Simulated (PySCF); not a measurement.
## [Dy(Cp)2]+ at several levels of theory

Computed with PySCF 2.14.0 (density fitting, no spin-orbit coupling) at the geometry relaxed with PBE:

```xyz
21
[Dy(Cp)2]+ (singlet in the valence; each metal's 4f electrons, 9 of them, lie in its core potential, out of spins and levels)
Dy   -0.4158    0.5723    0.0003
C     0.1321    1.0279    2.5214
C    -1.0231    0.1886    2.5198
C    -0.6440   -1.0845    1.9876
C     0.7481   -1.0329    1.6684
C     1.2267    0.2746    1.9903
H     0.1832    2.0555    2.9107
H    -2.0169    0.4570    2.9076
H    -1.2929   -1.9673    1.8970
H     1.3534   -1.8654    1.2866
H     2.2670    0.6191    1.9021
C     0.0436   -1.2750   -1.7533
C    -1.0461   -0.5220   -2.2873
C    -0.5674    0.7860   -2.6105
C     0.8240    0.8367   -2.2846
C     1.2024   -0.4331   -1.7517
H     0.0130   -2.3312   -1.4532
H    -2.0654   -0.8976   -2.4608
H    -1.1503    1.5892   -3.0847
H     1.4964    1.6903   -2.4557
H     2.2158   -0.7308   -1.4501
```

```
    level                                                 basis    state  HOMO (eV)  gap (eV)  charge on Dy1 (e)  population of f-type functions on Dy1 (polarisation alone where 4f lies in the core)  dipole about the centre of mass (D)  largest force component (eV/Å)
      PBE     Dy lcecp-1-SVP with ECP55, C def2-SVP, H def2-SVP  singlet     -10.06      3.18               0.81                                                                                  0.04                                 2.34                            0.01
       HF                                              the same  singlet     -12.94      9.49               1.36                                                                                  0.04                                 2.91                            0.66
CAM-B3LYP                                              the same  singlet     -12.19      7.02               0.88                                                                                  0.04                                 2.60                            0.34
     BLYP                                              the same  singlet      -9.81      3.02               0.67                                                                                  0.04                                 2.33                            0.29
      PBE  Dy lcecp-1-TZVP with ECP55, C def2-TZVP, H def2-TZVP  singlet      -9.98      3.16               1.11                                                                                  0.04                                 2.32                            0.34
```

In the lcecp rows the 4f levels are missing from HOMO and gap, and the state counts the valence alone.

Charges are Mulliken's, which hang on the basis. The relaxation used the grid (50, 194), these runs (75, 302) or, all-electron (x2c bases, spin-free X2C Hamiltonian), (99, 590).

Problem. What does PBE0 with Dy lcecp-1-SVP with ECP55, C def2-SVP, H def2-SVP give here?

Solution. state singlet, HOMO (eV) -11.04, gap (eV) 5.02, charge on Dy1 (e) 1.01, population of f-type functions on Dy1 (polarisation alone where 4f lies in the core) 0.04, dipole about the centre of mass (D) 2.52, largest force component (eV/Å) 0.29. Time: 38 s on 4 threads of Arm Neoverse N1, on a shared host, from an already converged density.

In the first row's basis the gap widens with exact exchange: 3.0 to 3.2 eV for BLYP, PBE (none); 5.0 eV for PBE0 (a fixed share); 7.0 to 9.5 eV for CAM-B3LYP, Hartree–Fock (rising or full at long range).

No frequency check is given that shows the relaxed geometry to be a minimum, and it was reached by following one of several unstable modes of a saddle point. An lcecp potential fixes the number of 4f electrons, so in runs with it no electron can move into or out of that shell.
